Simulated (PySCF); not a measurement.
Cl2Ge, charge +1, doublet, geometry from GFN2-xTB (a state made from the parent by changing its charge; the spin is typed, not shown lowest); PBE0/6-31G, IEF-PCM(chloroform) in PySCF.

Here is a job for PySCF.
```python
from pyscf import gto, scf, dft, solvent

mol = gto.Mole()
mol.atom = '''
    Ge    0.02808959   -0.03113473    0.53541670
    Cl    1.12695896    1.45231433   -0.48168351
    Cl   -1.17983348   -1.39370778   -0.52615969
'''
mol.basis = '6-31g'
mol.charge = 1
mol.spin = 1
mol.verbose = 4
mol.build()

mf = dft.UKS(mol)
mf.xc = 'pbe0'
mf = mf.PCM()
mf.with_solvent.method = 'IEF-PCM'
mf.with_solvent.eps = 4.7113
mf.kernel()
```

What the program printed (banner, timings and long lists left out):

```
PySCF version 2.14.0

[INPUT] verbose = 4
[INPUT] num. atoms = 3
[INPUT] num. electrons = 65
[INPUT] charge = 1
[INPUT] spin (= nelec alpha-beta = 2S) = 1
[INPUT] symmetry False subgroup None
[INPUT] Mole.unit = angstrom
[INPUT] Symbol           X                Y                Z      unit          X                Y                Z       unit  Magmom
[INPUT]  1 Ge     0.028089590000  -0.031134730000   0.535416700000 AA    0.053081632051  -0.058836112662   1.011790925518 Bohr   0.0
[INPUT]  2 Cl     1.126958960000   1.452314330000  -0.481683510000 AA    2.129643788025   2.744476330481  -0.910249912619 Bohr   0.0
[INPUT]  3 Cl    -1.179833480000  -1.393707780000  -0.526159690000 AA   -2.229562149793  -2.633726001876  -0.994297711886 Bohr   0.0

nuclear repulsion = 314.897485540247
number of shells = 25
number of NR pGTOs = 182
number of NR cGTOs = 53
basis = 6-31g
ecp = {}

******** <class 'pyscf.solvent._attach_solvent.PCMUKS'> ********
method = PCMUKS
initial guess = minao
damping factor = 0
level_shift factor = 0
DIIS = <class 'pyscf.scf.diis.CDIIS'>
diis_start_cycle = 1
diis_space = 8
diis_damp = 0
SCF conv_tol = 1e-09
SCF conv_tol_grad = None
SCF max_cycles = 50
direct_scf = True
direct_scf_tol = 1e-13
number electrons alpha = 33  beta = 32
XC library pyscf.dft.libxc version 7.1.2
    S. Lehtola, C. Steigemann, M. J. T. Oliveira, and M. A. L. Marques,  SoftwareX 7, 1–5 (2018)
XC functionals = pbe0
    C. Adamo and V. Barone,  J. Chem. Phys. 110, 6158 (1999)
    M. Ernzerhof and G. E. Scuseria,  J. Chem. Phys. 110, 5029 (1999)
radial grids:
    Treutler-Ahlrichs [JCP 102, 346 (1995); DOI:10.1063/1.469408] (M4) radial grids

becke partition: Becke, JCP 88, 2547 (1988); DOI:10.1063/1.454033
pruning grids: <function nwchem_prune>
grids dens level: 3
symmetrized grids: False
atomic radii adjust function: <function treutler_atomic_radii_adjust>
small_rho_cutoff = 0
******** <class 'pyscf.solvent.pcm.PCM'> (In testing) ********

WARN: PCM is an experimental feature. It is still in testing.
Features and APIs may be changed in the future.

lebedev_order = 29 (302 grids per sphere)
eps = 4.7113
frozen = False
Set gradient conv threshold to 3.16228e-05
tot grids = 58400
PCM E_diel = -0.000225450777830212
Solvent Energy = -0.000225450777830212
init E= -2996.10180743038

PCM E_diel = -0.0982415318573204
Solvent Energy = -0.0982415318573204
cycle= 1 E= -2996.10678534479  delta_E= -0.00498  |g|= 0.264  |ddm|= 1.54
PCM E_diel = -0.0731758906577722
Solvent Energy = -0.0731758906577722
cycle= 2 E= -2996.03736754014  delta_E= 0.0694  |g|= 0.457  |ddm|= 1.43
PCM E_diel = -0.0778846603614573
Solvent Energy = -0.0778846603614573
cycle= 3 E= -2996.18839453165  delta_E= -0.151  |g|= 0.0229  |ddm|= 0.71
PCM E_diel = -0.0789135325990023
Solvent Energy = -0.0789135325990023
cycle= 4 E= -2996.18892395135  delta_E= -0.000529  |g|= 0.00426  |ddm|= 0.0648
PCM E_diel = -0.0788049513638848
Solvent Energy = -0.0788049513638848
cycle= 5 E= -2996.18894374321  delta_E= -1.98e-05  |g|= 0.00194  |ddm|= 0.0143
PCM E_diel = -0.0788214651193417
Solvent Energy = -0.0788214651193417
cycle= 6 E= -2996.18894529437  delta_E= -1.55e-06  |g|= 0.000384  |ddm|= 0.00274
PCM E_diel = -0.0788153652607528
Solvent Energy = -0.0788153652607528
cycle= 7 E= -2996.18894551274  delta_E= -2.18e-07  |g|= 5.68e-05  |ddm|= 0.00144
PCM E_diel = -0.0788146586389757
Solvent Energy = -0.0788146586389757
cycle= 8 E= -2996.18894552033  delta_E= -7.59e-09  |g|= 5.2e-05  |ddm|= 0.000274
PCM E_diel = -0.078814708298776
Solvent Energy = -0.078814708298776
cycle= 9 E= -2996.18894552274  delta_E= -2.42e-09  |g|= 1.41e-05  |ddm|= 0.000111
PCM E_diel = -0.0788148586310248
Solvent Energy = -0.0788148586310248
cycle= 10 E= -2996.18894552307  delta_E= -3.24e-10  |g|= 1.52e-06  |ddm|= 4.9e-05
PCM E_diel = -0.0788148213401335
Solvent Energy = -0.0788148213401335
Extra cycle  E= -2996.18894552309  delta_E= -2.36e-11  |g|= 9.9e-07  |ddm|= 7.74e-06
converged SCF energy = -2996.18894552309  <S^2> = 0.75534305  2S+1 = 2.0053359
```
